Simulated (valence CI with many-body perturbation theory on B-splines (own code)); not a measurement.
# Energy levels of Lv109+

Computed by relativistic CI+MBPT: five valence electrons over a frozen Dirac-Fock core [He], radial functions for each j: 11 s, 11 p, 10 d, 8 f, 5 g, 2 h, with the one-electron correlation potential Σ1, the two-electron term Σ2, the three-electron term Σ3, Breit, model QED; selected CI, second order for the rest, scaled by the run's own slope (own B-spline code, finite nucleus).

The last digits are not significant, and no measured levels were compared; by estimate large intervals hold to a few tenths of a per cent, small ones and those within an open d or f shell to about a per cent. Among the levels kept, up to 5200 cm⁻¹ of a level comes from second order outside the variational space, and about a tenth of that is noise between levels of different J, which matters for small intervals. The start configuration was taken from a lighter ion of the sequence.

Levels 46 to 90 of 107, with energies above the lowest level, (2s^2 2p1/2^2 2p3/2) J=3/2. "Leading %" is the weight of the configuration and term that name the level; weights of strongly mixed levels are sums over their largest components and can fall short. In the jj column 3d3/2^4 stands for four electrons in 3d with j = 3/2. Lifetimes count E1, E2, E3, M1 and M2 decay at the calculated energies, and are blank where another channel may lead or the interval is too uncertain; long ones can be off by a factor of two.

| No. | Configuration | Term | J | E (× 10³ cm⁻¹) | Leading % | Lifetime | g | Leading jj |
| --- | --- | --- | --- | --- | --- | --- | --- | --- |
| 46 | 2s2.2p2.5d | 2D | 5/2 | 298790 | 38 | 477 as | 1.187 | 2s^2 2p1/2^2 5d5/2 (100 %) |
| 47 | 2s2.2p2.5f | 2F° | 5/2 | 298880 | 43 | 876 as | 0.843 | 2s^2 2p1/2^2 5f5/2 (100 %) |
| 48 | 2s2.2p2.5f | 2F° | 7/2 | 299490 | 39 | 904 as | 1.130 | 2s^2 2p1/2^2 5f7/2 (100 %) |
| 49 | 2s2.2p2.5g | 2G | 7/2 | 299490 | 42 | 1.50 fs | 0.875 | 2s^2 2p1/2^2 5g7/2 (100 %) |
| 50 | 2s2.2p2.5g | 2G | 9/2 | 299850 | 39 | 1.56 fs | 1.098 | 2s^2 2p1/2^2 5g9/2 (100 %) |
| 51 | 2s2.2p2.3p | 4D° | 5/2 | 305860 | 49 | 3.64 fs | 1.375 | 2s^2 2p1/2 2p3/2 3p3/2 (100 %) |
| 52 | 2s2.2p2.3p | 2F° | 7/2 | 305870 | 66 | 3.68 fs | 1.159 | 2s^2 2p1/2 2p3/2 3p3/2 (100 %) |
| 53 | 2s2.2p2.3p | 2P° | 1/2 | 305890 | 38 | 3.65 fs | 1.529 | 2s^2 2p1/2 2p3/2 3p3/2 (100 %) |
| 54 | 2s2.2p2.3p | 2D° | 3/2 | 305890 | 51 | 3.65 fs | 1.020 | 2s^2 2p1/2 2p3/2 3p3/2 (100 %) |
| 55 | 2s2.2p2.3p | 4S° | 3/2 | 306350 | 36 | 3.66 fs | 1.413 | 2s^2 2p1/2 2p3/2 3p3/2 (100 %) |
| 56 | 2s2.2p2.3p | 2D° | 5/2 | 306350 | 68 | 3.65 fs | 1.115 | 2s^2 2p1/2 2p3/2 3p3/2 (100 %) |
| 57 | 2s2.2p2.3p | 2P° | 1/2 | 306790 | 87 | 3.17 fs | 0.504 | 2s^2 2p1/2 2p3/2 3p3/2 (100 %) |
| 58 | 2s2.2p2.3d | 2F | 5/2 | 307290 | 45 | 779 as | 0.895 | 2s^2 2p1/2 2p3/2 3d3/2 (100 %) |
| 59 | 2s2.2p2.3d | 4F | 3/2 | 307340 | 43 | 201 as | 0.921 | 2s^2 2p1/2 2p3/2 3d3/2 (100 %) |
| 60 | 2s2.2p2.3d | 2G | 7/2 | 307380 | 59 | 1.46 fs | 0.933 | 2s^2 2p1/2 2p3/2 3d3/2 (100 %) |
| 61 | 2s2.2p2.3d | 4D | 1/2 | 307500 | 70 | 243 as | 0.441 | 2s^2 2p1/2 2p3/2 3d3/2 (100 %) |
| 62 | 2s2.2p2.3d | 2D | 5/2 | 307540 | 39 | 66.1 as | 1.078 | 2s^2 2p1/2 2p3/2 3d3/2 (100 %) |
| 63 | 2s2.2p2.3d | 2D | 3/2 | 307580 | 48 | 72.7 as | 1.011 | 2s^2 2p1/2 2p3/2 3d3/2 (100 %) |
| 64 | 2s2.2p2.3d | 2P | 1/2 | 307760 | 39 | 74.2 as | 1.238 | 2s^2 2p1/2 2p3/2 3d3/2 (100 %) |
| 65 | 2s.2p3.3p | 4D | 7/2 | 309870 | 51 | 3.94 fs | 1.353 | 2s 2p1/2^2 2p3/2 3p3/2 (100 %) |
| 66 | 2s.2p3.3p | 2P | 3/2 | 310080 | 33 | 1.06 fs | 1.419 | 2s 2p1/2^2 2p3/2 3p3/2 (100 %) |
| 67 | 2s.2p3.3p | 4P | 5/2 | 310350 | 39 | 1.17 fs | 1.347 | 2s 2p1/2^2 2p3/2 3p3/2 (100 %) |
| 68 | 2s.2p3.3p | 2P | 1/2 | 310470 | 42 | 678 as | 1.267 | 2s 2p1/2^2 2p3/2 3p3/2 (99 %) |
| 69 | 2s2.2p2.6s | 4P | 1/2 | 310680 | 44 | 1.33 fs | 1.983 | 2s^2 2p1/2^2 6s (99 %) |
| 70 | 2s2.2p2.6p | 2P° | 1/2 | 310820 | 48 | 1.79 fs | 0.651 | 2s^2 2p1/2^2 6p1/2 (100 %) |
| 71 | 2s.2p3.3d | 4D° | 5/2 | 311330 | 29 | 710 as | 1.164 | 2s 2p1/2^2 2p3/2 3d3/2 (100 %) |
| 72 | 2s.2p3.3d | 2F° | 7/2 | 311390 | 30 | 1.15 fs | 1.129 | 2s 2p1/2^2 2p3/2 3d3/2 (100 %) |
| 73 | 2s.2p3.3d | 4D° | 3/2 | 311450 | 30 | 401 as | 1.257 | 2s 2p1/2^2 2p3/2 3d3/2 (100 %) |
| 74 | 2s.2p3.3p | 2D | 5/2 | 311450 | 35 | 358 as | 1.220 | 2s 2p1/2^2 2p3/2 3p3/2 (100 %) |
| 75 | 2s.2p3.3d | 4P° | 1/2 | 311590 | 46 | 765 as | 2.002 | 2s 2p1/2^2 2p3/2 3d3/2 (100 %) |
| 76 | 2s.2p3.3p | 2P | 3/2 | 311750 | 40 | 372 as | 1.195 | 2s 2p1/2^2 2p3/2 3p3/2 (100 %) |
| 77 | 2s.2p3.3p | 4P | 1/2 | 311810 | 36 | 494 as | 1.677 | 2s 2p1/2^2 2p3/2 3p3/2 (99 %) |
| 78 | 2s.2p3.3d | 2D° | 3/2 | 312790 | 42 | 258 as | 0.859 | 2s 2p1/2^2 2p3/2 3d3/2 (100 %) |
| 79 | 2s.2p3.3d | 2F° | 5/2 | 312820 | 38 | 356 as | 0.887 | 2s 2p1/2^2 2p3/2 3d3/2 (100 %) |
| 80 | 2s.2p3.3d | 2P° | 1/2 | 312990 | 44 | 253 as | 0.588 | 2s 2p1/2^2 2p3/2 3d3/2 (100 %) |
| 81 | 2s2.2p2.3d | 4D | 7/2 | 313340 | 49 | 19.1 fs | 1.267 | 2s^2 2p1/2 2p3/2 3d5/2 (100 %) |
| 82 | 2s2.2p2.3d | 2G | 9/2 | 313380 | 66 | 128 fs | 1.116 | 2s^2 2p1/2 2p3/2 3d5/2 (100 %) |
| 83 | 2s2.2p2.3d | 2P | 3/2 | 313530 | 50 | 146 as | 1.304 | 2s^2 2p1/2 2p3/2 3d5/2 (100 %) |
| 84 | 2s2.2p2.3d | 2F | 5/2 | 313540 | 40 | 143 as | 1.043 | 2s^2 2p1/2 2p3/2 3d5/2 (100 %) |
| 85 | 2s2.2p2.3d | 4P | 5/2 | 313700 | 45 | 65.6 as | 1.276 | 2s^2 2p1/2 2p3/2 3d5/2 (100 %) |
| 86 | 2s2.2p2.3d | 2F | 7/2 | 313720 | 72 | 65.4 as | 1.086 | 2s^2 2p1/2 2p3/2 3d5/2 (100 %) |
| 87 | 2s2.2p2.3d | 2D | 3/2 | 313950 | 59 | 96.0 as | 0.907 | 2s^2 2p1/2 2p3/2 3d5/2 (100 %) |
| 88 | 2s2.2p2.3d | 2P | 1/2 | 313980 | 54 | 95.2 as | 1.298 | 2s^2 2p1/2 2p3/2 3d5/2 (100 %) |
| 89 | 2s2.2p2.6p | 2P° | 3/2 | 314590 | 37 | 6.90 fs | 1.324 | 2s^2 2p1/2^2 6p3/2 (100 %) |
| 90 | 2s2.2p2.6d | 2D | 3/2 | 314710 | 44 | 1.94 fs | 0.790 | 2s^2 2p1/2^2 6d3/2 (100 %) |

Timing: the calculation behind this took 72 s of wall time on one thread of Arm Neoverse V1. The host was shared, so the time is rough.
